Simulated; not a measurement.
`OB(O)CF` + `CS[Si](F)(F)F` → `CSB(O)CF` + `O[Si](F)(F)F`  (redistribution)

Program: an electronic-structure code. Geometries: PBE0-D4/def2-TZVP. ΔE: electronic, gas phase. CCSD(T)/CBS is the MP2 limit (def2-TZVPP, def2-QZVPP) plus CCSD(T) − MP2 in def2-TZVPP, frozen cores. DFT in def2-TZVPP. Each species was taken in one conformer, which may not be the lowest.

`OB(O)CF`:

Z-matrix (Å, degrees):
```
C
F 1 1.384
B 1 1.580 2 113.2
H 1 1.097 2 108.3 3 -122.5
H 1 1.097 2 108.2 3 122.5
O 3 1.366 1 115.4 2 -179.8
O 3 1.358 1 119.2 2 0.2
H 6 0.959 3 116.1 1 -180.0
H 7 0.960 3 115.9 1 180.0
```

`CS[Si](F)(F)F`:

Cartesian coordinates in Å:
```
C 0.040 -1.254 0.860
S 1.319 -0.222 0.067
Si 0.063 1.180 -0.816
F -0.957 0.534 -1.831
F 0.937 2.232 -1.593
F -0.827 1.950 0.235
H 0.577 -2.048 1.376
H -0.621 -1.695 0.116
H -0.530 -0.678 1.586
```

`CSB(O)CF`:

Z-matrix (Å, degrees):
```
C
S 1 1.809
H 1 1.089 2 106.7
H 1 1.089 2 111.3 3 118.4
H 1 1.089 2 111.3 3 -118.4
B 2 1.811 1 104.2 3 179.7
C 6 1.579 2 121.6 1 -0.1
O 6 1.353 2 119.8 1 179.9
F 7 1.383 6 112.7 2 179.8
H 7 1.098 6 110.8 2 58.6
H 7 1.098 6 110.8 2 -59.1
H 8 0.961 6 114.8 2 -0.0
```

`O[Si](F)(F)F`:

```xyz
6

O     1.168    0.238    0.449
Si   -0.333   -0.137    0.025
F    -0.385   -1.041   -1.260
F    -1.205    1.135   -0.280
F    -0.981   -0.917    1.217
H     1.735    0.722   -0.151
```

(1) Is it downhill or uphill in electronic energy at CCSD(T)/CBS, and by how much? (Best estimate.)

(2) What do these levels give: PBE-D4, r2SCAN-D4, ωB97X-V, PBE, HF/def2-TZVPP, MP2/def2-QZVPP? (An estimate is asked.)

Largest T1 diagnostic among the species: 0.012.

Results:

(1) The calculation gave: Downhill: ΔE = -6.8 kJ/mol.

(2) The calculation gave: PBE-D4 2.2, r2SCAN-D4 -5.4, ωB97X-V -1.2, PBE 2.4, HF/def2-TZVPP -3.6, MP2/def2-QZVPP -9.7 kJ/mol.

In def2-TZVPP, CCSD(T) changes the Hartree–Fock value by −4.3 kJ/mol (the triples alone add −0.6 kJ/mol) and MP2 changes it by −6.5 kJ/mol.

Wall-clock times of runs on species here (6 to 12 atoms): PBE-D4/def2-TZVPP single point (4 runs), 1.4 to 3.7 s each; PBE0-D4/def2-TZVPP single point (4 runs), 1.4 to 5 s each; wB97X-V/def2-TZVPP single point (4 runs), 9 to 23 s each; MP2/def2-QZVPP single point (4 runs), 7.5 to 36 s each; PBE0-D4/def2-TZVP vibrational analysis (3 runs), 46 s to 2.6 min each; CCSD(T)/def2-TZVPP single point (4 runs), 21 s to 7 min each. They ran on 2 to 4 threads of Arm Neoverse V1 (where recorded). Some hosts were shared, and the program was a development build.
